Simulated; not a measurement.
All-electron atom: Mc in [Rn] 5f14 6d10 7s2 7p3 (a chosen configuration; the ground configuration is not known).

All-electron calculation, scalar-relativistic Kohn-Sham, PW91, spin-polarised, spherical densities, finite nucleus; open shells are filled with parallel spins first (spin-orbit coupling, left out, can overturn this in heavy ions); Fermi nuclear charge, rms radius 6.1 fm (estimated from 0.836 A^(1/3) + 0.57 fm). Program: a radial shooting solver on a logarithmic mesh with Libxc functionals.

Energy parts (Ry):
| part | energy |
|---|---|
| total | -100859.5598 |
| kinetic | 136869.1583 |
| electron-nucleus | -271795.9224 |
| Hartree | 35510.7743 |
| exchange-correlation | -1443.5700 |

Orbitals (lengths in bohr, moments of r in powers of bohr; <r^-3> diverges for s and p1/2; r(90%) holds 90 % of the orbital's charge):
[
 {"orbital": "1s up", "occ.": "1", "eigenvalue (Ry)": "-15204.34", "r(90%)": "0.0179", "<r>": "0.009300", "<r^4>": "5.217e-08", "<r^-3>": "-"},
 {"orbital": "1s down", "occ.": "1", "eigenvalue (Ry)": "-15204.34", "r(90%)": "0.0179", "<r>": "0.009300", "<r^4>": "5.217e-08", "<r^-3>": "-"},
 {"orbital": "2s up", "occ.": "1", "eigenvalue (Ry)": "-3138.175", "r(90%)": "0.0621", "<r>": "0.03910", "<r^4>": "6.221e-06", "<r^-3>": "-"},
 {"orbital": "2s down", "occ.": "1", "eigenvalue (Ry)": "-3138.175", "r(90%)": "0.0621", "<r>": "0.03910", "<r^4>": "6.221e-06", "<r^-3>": "-"},
 {"orbital": "2p up", "occ.": "3", "eigenvalue (Ry)": "-2309.470", "r(90%)": "0.0662", "<r>": "0.04012", "<r^4>": "8.047e-06", "<r^-3>": "132400"},
 {"orbital": "2p down", "occ.": "3", "eigenvalue (Ry)": "-2309.469", "r(90%)": "0.0662", "<r>": "0.04012", "<r^4>": "8.047e-06", "<r^-3>": "132400"},
 {"orbital": "3s up", "occ.": "1", "eigenvalue (Ry)": "-847.0154", "r(90%)": "0.152", "<r>": "0.1025", "<r^4>": "0.0002233", "<r^-3>": "-"},
 {"orbital": "3s down", "occ.": "1", "eigenvalue (Ry)": "-847.0145", "r(90%)": "0.152", "<r>": "0.1025", "<r^4>": "0.0002233", "<r^-3>": "-"},
 {"orbital": "3p up", "occ.": "3", "eigenvalue (Ry)": "-626.8325", "r(90%)": "0.170", "<r>": "0.1131", "<r^4>": "0.0003484", "<r^-3>": "35280"},
 {"orbital": "3p down", "occ.": "3", "eigenvalue (Ry)": "-626.8316", "r(90%)": "0.170", "<r>": "0.1131", "<r^4>": "0.0003484", "<r^-3>": "35280"},
 {"orbital": "3d up", "occ.": "5", "eigenvalue (Ry)": "-500.6865", "r(90%)": "0.162", "<r>": "0.1048", "<r^4>": "0.0002845", "<r^-3>": "2964"},
 {"orbital": "3d down", "occ.": "5", "eigenvalue (Ry)": "-500.6858", "r(90%)": "0.162", "<r>": "0.1048", "<r^4>": "0.0002845", "<r^-3>": "2964"},
 {"orbital": "4s up", "occ.": "1", "eigenvalue (Ry)": "-245.5880", "r(90%)": "0.313", "<r>": "0.2186", "<r^4>": "0.004149", "<r^-3>": "-"},
 {"orbital": "4s down", "occ.": "1", "eigenvalue (Ry)": "-245.5868", "r(90%)": "0.313", "<r>": "0.2186", "<r^4>": "0.004149", "<r^-3>": "-"},
 {"orbital": "4p up", "occ.": "3", "eigenvalue (Ry)": "-174.4465", "r(90%)": "0.357", "<r>": "0.2478", "<r^4>": "0.007015", "<r^-3>": "10360"},
 {"orbital": "4p down", "occ.": "3", "eigenvalue (Ry)": "-174.4453", "r(90%)": "0.357", "<r>": "0.2478", "<r^4>": "0.007015", "<r^-3>": "10360"},
 {"orbital": "4d up", "occ.": "5", "eigenvalue (Ry)": "-126.5227", "r(90%)": "0.377", "<r>": "0.2562", "<r^4>": "0.008562", "<r^-3>": "824.2"},
 {"orbital": "4d down", "occ.": "5", "eigenvalue (Ry)": "-126.5215", "r(90%)": "0.377", "<r>": "0.2562", "<r^4>": "0.008562", "<r^-3>": "824.3"},
 {"orbital": "4f up", "occ.": "7", "eigenvalue (Ry)": "-83.05711", "r(90%)": "0.368", "<r>": "0.2425", "<r^4>": "0.007643", "<r^-3>": "193.5"},
 {"orbital": "4f down", "occ.": "7", "eigenvalue (Ry)": "-83.05594", "r(90%)": "0.368", "<r>": "0.2425", "<r^4>": "0.007643", "<r^-3>": "193.5"},
 {"orbital": "5s up", "occ.": "1", "eigenvalue (Ry)": "-65.71565", "r(90%)": "0.603", "<r>": "0.4292", "<r^4>": "0.05868", "<r^-3>": "-"},
 {"orbital": "5s down", "occ.": "1", "eigenvalue (Ry)": "-65.71344", "r(90%)": "0.603", "<r>": "0.4292", "<r^4>": "0.05868", "<r^-3>": "-"},
 {"orbital": "5p up", "occ.": "3", "eigenvalue (Ry)": "-41.87021", "r(90%)": "0.707", "<r>": "0.5004", "<r^4>": "0.1104", "<r^-3>": "3024"},
 {"orbital": "5p down", "occ.": "3", "eigenvalue (Ry)": "-41.86818", "r(90%)": "0.707", "<r>": "0.5004", "<r^4>": "0.1104", "<r^-3>": "3024"},
 {"orbital": "5d up", "occ.": "5", "eigenvalue (Ry)": "-24.22750", "r(90%)": "0.808", "<r>": "0.5622", "<r^4>": "0.1858", "<r^-3>": "214.6"},
 {"orbital": "5d down", "occ.": "5", "eigenvalue (Ry)": "-24.22490", "r(90%)": "0.808", "<r>": "0.5622", "<r^4>": "0.1858", "<r^-3>": "214.6"},
 {"orbital": "6s up", "occ.": "1", "eigenvalue (Ry)": "-12.96119", "r(90%)": "1.21", "<r>": "0.8614", "<r^4>": "0.9475", "<r^-3>": "-"},
 {"orbital": "6s down", "occ.": "1", "eigenvalue (Ry)": "-12.95535", "r(90%)": "1.21", "<r>": "0.8615", "<r^4>": "0.9475", "<r^-3>": "-"},
 {"orbital": "5f up", "occ.": "7", "eigenvalue (Ry)": "-8.21683", "r(90%)": "0.980", "<r>": "0.6557", "<r^4>": "0.4014", "<r^-3>": "38.19"},
 {"orbital": "5f down", "occ.": "7", "eigenvalue (Ry)": "-8.21324", "r(90%)": "0.980", "<r>": "0.6556", "<r^4>": "0.4011", "<r^-3>": "38.19"},
 {"orbital": "6p up", "occ.": "3", "eigenvalue (Ry)": "-6.30200", "r(90%)": "1.53", "<r>": "1.077", "<r^4>": "2.409", "<r^-3>": "650.6"},
 {"orbital": "6p down", "occ.": "3", "eigenvalue (Ry)": "-6.29675", "r(90%)": "1.53", "<r>": "1.076", "<r^4>": "2.394", "<r^-3>": "650.9"},
 {"orbital": "6d up", "occ.": "5", "eigenvalue (Ry)": "-1.59608", "r(90%)": "2.19", "<r>": "1.478", "<r^4>": "10.22", "<r^-3>": "29.44"},
 {"orbital": "6d down", "occ.": "5", "eigenvalue (Ry)": "-1.57050", "r(90%)": "2.15", "<r>": "1.461", "<r^4>": "9.557", "<r^-3>": "30.07"},
 {"orbital": "7s up", "occ.": "1", "eigenvalue (Ry)": "-1.38291", "r(90%)": "2.99", "<r>": "2.071", "<r^4>": "34.84", "<r^-3>": "-"},
 {"orbital": "7s down", "occ.": "1", "eigenvalue (Ry)": "-1.30278", "r(90%)": "2.94", "<r>": "2.038", "<r^4>": "32.83", "<r^-3>": "-"},
 {"orbital": "7p up", "occ.": "3", "eigenvalue (Ry)": "-0.35571", "r(90%)": "4.84", "<r>": "3.234", "<r^4>": "241.5", "<r^-3>": "52.54"},
 {"orbital": "7p down", "occ.": "0", "eigenvalue (Ry)": "-0.23494", "r(90%)": "4.85", "<r>": "3.247", "<r^4>": "248.6", "<r^-3>": "53.37"}
]

The highest occupied level is 7p up at -4.840 eV. Spin moment in Bohr magnetons: 3.

The run behind this needed 0.4 s on one thread (processor not recorded).
